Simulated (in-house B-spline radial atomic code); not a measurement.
The einsteinium ion Es²⁷⁺: [Xe] 4f14 5d4

All numbers are computed (Dirac-Kohn-Sham AM05, spherical fractional occupations; Fermi nucleus of rms radius 5.85048 fm) with an all-electron radial atomic-structure program (B-spline basis), not measured.

Z_r = [3n² - l(l+1)]/(2<r>); Z_e = n√(-2ε); the last column is Slater's effective charge. Values are occupation-weighted means over j. An effective charge above Z reflects the relativistic contraction of the inner shells.

```
shell  electrons   ε (eV)  <r> (bohr)     Z_r     Z_e  Slater
   1s          2  -139230     0.01221  122.84  101.16   98.70
   2s          2   -27351     0.05034  119.19   89.67   94.85
   2p          6   -22814     0.04774  104.72   81.90   94.85
   3s          2    -7598      0.1315  102.67   70.89   87.75
   3p          6  -6335.6      0.1362   91.78   64.74   87.75
   3d         10  -5127.4      0.1261   83.29   58.24   77.85
   4s          2  -2528.6      0.2829   84.85   54.53   71.25
   4p          6  -2107.8      0.3047   75.47   49.79   71.25
   4d         10    -1660      0.3168   66.28   44.18   59.85
   4f         14  -1242.2      0.3051   59.00   38.22   48.45
   5s          2  -1081.4      0.5549   67.58   44.58   41.35
   5p          6  -932.11      0.6068   60.16   41.39   41.35
   5d          4   -764.5      0.6646   51.91   37.48   29.95
```

The least bound orbital is 5d5/2 at -757.1 eV, and it is also the most diffuse (<r> = 0.6711 bohr).

Spin-orbit splittings of the orbital energies (j = l + 1/2 above j = l - 1/2 when positive): 2p 5543 eV, 3p 1304 eV, 3d 252.9 eV, 4p 356.6 eV, 4d 64.24 eV, 4f 18.02 eV, 5p 105.9 eV, 5d 18.46 eV.

For the 1s electron the small component carries 15.1 % of the norm, the zero-frequency Breit interaction raises the level by 663 eV, self-energy by 475.2 eV, and vacuum polarisation lowers it by 132.9 eV.

The calculation behind this took 2.4 s of wall time on one thread (processor not recorded).
